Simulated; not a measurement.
Born–Oppenheimer molecular dynamics of C2H9AlClN (14 atoms, charge 0, multiplicity 1). It starts from a rough guess of a transition structure, not a stationary point.

Level of theory: UKS B3LYP/STO-3G.

```json
{"ensemble": "NVE (velocity Verlet)", "time step": "0.5 fs", "steps asked": "150", "starting velocities drawn for": "300 K", "seed": "823442"}
```

First frame:

```xyz
14
Properties=species:S:1:pos:R:3
Al 0.253 -0.765 0.291
C 0.153 1.425 0.957
C -1.501 -1.549 -0.196
Cl 1.659 -1.661 1.450
H 0.697 0.978 -0.254
N 1.204 0.402 -1.361
H -0.194 2.361 0.517
H 1.013 1.660 1.587
H -0.652 1.140 1.646
H -1.381 -2.432 -0.831
H -2.097 -1.869 0.663
H -2.108 -0.838 -0.760
H 2.204 0.488 -1.484
H 0.750 0.658 -2.226
```

Task: How far do the bonds stretch over the last three quarters of this one trajectory? (Pairs bonded in most of those frames.)

Result: 
```csv
bond,mean (Å),spread (Å),shortest,longest
Al1–C2,1.952,0.159,1.71,2.18
Al1–C3,1.948,0.086,1.84,2.10
Al1–Cl4,2.160,0.065,2.07,2.26
Al1–N6,2.092,0.112,1.93,2.23
C2–H7,1.109,0.035,1.05,1.17
C2–H8,1.105,0.018,1.07,1.13
C2–H9,1.105,0.013,1.08,1.14
C3–H10,1.101,0.022,1.06,1.14
C3–H11,1.102,0.016,1.07,1.13
C3–H12,1.100,0.015,1.07,1.12
H5–N6,1.068,0.046,0.98,1.15
N6–H13,1.067,0.053,0.98,1.15
N6–H14,1.065,0.062,0.97,1.16
```

Mean temperature of the second half: 1195 K. The conserved energy stayed within 0.69 meV per atom of its start (net change -0.39 meV per atom), so the integration is sound. The system heated up, since it started high on the potential surface and ran downhill. A run of 0.075 ps of so small a system gives no equilibrium averages. The orbitals stay closed-shell, which can raise the energy where a bond breaks towards radicals; this wasn't checked here. Limits of this set-up: minimal basis.

Time of the run: 9.8 min on 1 CPU thread of a shared host.
